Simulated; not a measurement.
Q: Th+, 89 electrons, occupied as [Rn] 5f0.5 6d1 7s1.5 (fractional occupations, a model configuration). Calculated with a radial shooting solver on a logarithmic mesh with Libxc functionals: scalar-relativistic Kohn-Sham, PBE, spin-unpolarised, spherical densities, finite nucleus; Fermi nuclear charge, rms radius 5.7848 fm. Some entries of the table are withheld. Estimate them.

orbital  occ.  eigenvalue (eV)  <r> (bohr)
1s          2              (1)     0.01410
2s          2        -20388.30     0.05924
2p          6        -17075.39     0.05487
3s          2        -5113.574      0.1528
3p          6              (2)      0.1565
3d         10        -3354.640      0.1422
4s          2        -1288.915      0.3318
4p          6        -986.0913      0.3565
4d         10        -671.0761      0.3707
4f         14              (3)      0.3702
5s          2        -287.2671         (4)
5p          6        -195.0343      0.7853
5d         10         -95.4962      0.9305
6s          2         -51.1156       1.542
6p          6         -28.8918       1.885
7s        1.5          -9.4977       3.813
5f        0.5          -9.0017       1.622
6d          1          -8.5831         (5)

A: 
(1) 1s eigenvalue (eV): -109914.7
(2) 3p eigenvalue (eV): -4187.966
(3) 4f eigenvalue (eV): -333.8014
(4) 5s <r> (bohr): 0.6978
(5) 6d <r> (bohr): 2.962

Timing: the calculation behind this took 0.24 s (wall time) on one thread (processor not recorded).
